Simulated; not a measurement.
These are the eigenvalues of the occupied orbitals of an atom or ion with whole-number occupations (hartree). All-electron calculation, Dirac Kohn-Sham, PBE, spin-unpolarised, spherical densities, finite nucleus; Fermi nuclear charge, rms radius of each element as measured or else 0.836 A^(1/3) + 0.57 fm. Program: a radial shooting solver on a logarithmic mesh with Libxc functionals.

orbital  eigenvalue
1s1/2     -3615.622
2s1/2     -658.7282
2p1/2     -634.1801
2p3/2     -533.1030
3s1/2     -162.3778
3p1/2     -151.1584
3p3/2     -128.2979
3d3/2     -109.9542
3d5/2     -105.1675
4s1/2     -39.55846
4p1/2     -34.59745
4p3/2     -28.85128
4d3/2     -20.79101
4d5/2     -19.72025
4f5/2      -9.19999
4f7/2      -8.94118
5s1/2      -8.49229
5p1/2      -6.69238
5p3/2      -5.49041
5d3/2      -2.90204
5d5/2      -2.73828
6s1/2      -1.84473
6p1/2      -1.38210
6p3/2      -1.20662

Which element is it, and in what charge state? The configuration may be excited. Open shells, if any, fill j = l - 1/2 first.

Answer. Z = 86, radon, charge +3: Rn3+ in [Hg] 6p3. The list shows which subshells hold electrons but not how many an open one holds; the 1s level, -3615.6 hartree, gives Z - s = 85.0 by -(Z - s)^2/2, which with screening and relativity narrows Z to a few neighbours, and the depths of the outer levels then fix element, charge and occupations together.

The run behind this took 0.26 s (wall time) on one thread (processor not recorded).
